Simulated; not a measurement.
Results of a calculation; reference values are marked as such.
Task: Ts, 117 electrons, occupied as [Rn] 5f14 6d10 7s2 7p5 (a chosen configuration; the ground configuration is not known). Code: a radial shooting solver on a logarithmic mesh with Libxc functionals. Model: scalar-relativistic Kohn-Sham, BLYP, spin-polarised, spherical densities, point nucleus; open shells are filled with parallel spins first (spin-orbit coupling, left out, can overturn this in heavy ions). Some entries of the table are withheld. Estimate them.

orbital  occ.  eigenvalue (hartree)  <r^2> (bohr^2)  r(max) (bohr)
1s up       1             -8095.117       0.0001160       0.004490
1s down     1             -8095.117       0.0001160       0.004490
2s up       1             -1689.401        0.001682        0.03082
2s down     1             -1689.401        0.001682        0.03082
2p up       3             -1205.700        0.001901        0.02997
2p down     3             -1205.700        0.001901        0.02997
3s up       1             -457.5316         0.01113        0.09057
3s down     1             -457.5313         0.01113        0.09057
3p up       3             -329.7475         0.01423         0.1018
3p down     3             -329.7472         0.01423         0.1018
3d up       5             -263.0552         0.01229        0.08484
3d down     5             -263.0550         0.01229        0.08484
4s up       1             -134.0767         0.04979         0.2016
4s down     1             -134.0764         0.04979         0.2016
4p up       3             -93.00542         0.06632         0.2319
4p down     3             -93.00509         0.06632         0.2319
4d up       5             -67.69527         0.07177         0.2352
4d down     5             -67.69493         0.07177         0.2352
4f up       7             -45.09959         0.06412         0.1973
4f down     7             -45.09926         0.06412         0.1973
5s up       1             -36.75986          0.1890         0.4000
5s down     1             -36.75924          0.1890         0.4000
5p up       3             -22.97656          0.2643         0.4685
5p down     3             -22.97600          0.2643         0.4685
5d up       5             -13.58888          0.3349         0.5138
5d down     5             -13.58820          0.3348         0.5138
6s up       1              -7.71522          0.7383         0.7769
6s down     1              -7.71370          0.7383         0.7769
5f up       7              -5.12601          0.4513         0.5557
5f down     7              -5.12510          0.4513         0.5557
6p up       3              -3.77242             (1)         0.9541
6p down     3              -3.77102             (2)         0.9542
6d up       5              -1.13458           2.076          1.181
6d down     5              -1.13063           2.066          1.180
7s up       1              -0.92739           3.840          1.660
7s down     1              -0.91598           3.816          1.656
7p up       3              -0.22749           9.359            (3)
7p down     2              -0.21147           9.570            (4)

Result: 
(1) 6p up <r^2> (bohr^2): 1.172
(2) 6p down <r^2> (bohr^2): 1.172
(3) 7p up r(max) (bohr): 2.375
(4) 7p down r(max) (bohr): 2.373

Run time: the calculation behind this took 0.54 s of wall time on one thread (processor not recorded).
